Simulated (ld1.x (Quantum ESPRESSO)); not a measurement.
## hafnium: TM pseudisation with LDA (PZ), scalar-relativistic reference atom.

Hf, norm-conserving Troullier–Martins (Kleinman–Bylander form), made with ld1.x (Quantum ESPRESSO) 7.5 (LDA (PZ), scalar-relativistic). Core [Kr] 4d10 4f14 5s2, reference 5p6 5d2 6s2 6p0. Waves: 5p (bound): rc 1.40 bohr; 5d (bound): rc 2.10 bohr; 6s (bound): rc 2.80 bohr. Local part: the s channel. Core correction: none.

All-electron outer shells of the reference configuration (LDA (PZ), scalar-relativistic, ld1.x):

```csv
shell,level (eV),outermost node (bohr),outermost maximum (bohr)
5s,-67.17,0.55,1.01
5p,-35.71,0.60,1.16
4f,-17.03,–,0.45
6s,-5.27,1.37,2.89
5d,-2.87,0.67,1.71
6p,-1.47,1.66,4.05
```

Results:

```
Cutoffs needed           : 80 Ry and 110 Ry (the cutoffs (Ry, on a coarse ladder) from which the occupation-weighted sum of valence levels, in a spherical-Bessel basis at the reference potential, stays within 10 and 1 mRy of its value at 400 Ry)
Ghost test               : no extra level below or beside the all-electron valence levels (p, d, s, f tested) (spherical-Bessel basis up to 400 Ry, 20 bohr box)
Largest excitation error : -539 meV (all-electron minus pseudo) for 5p6 5d1 6s2 6p1, out of 7 test configurations
```

Generation and tests took about 1.9 s on one core of a shared server CPU.
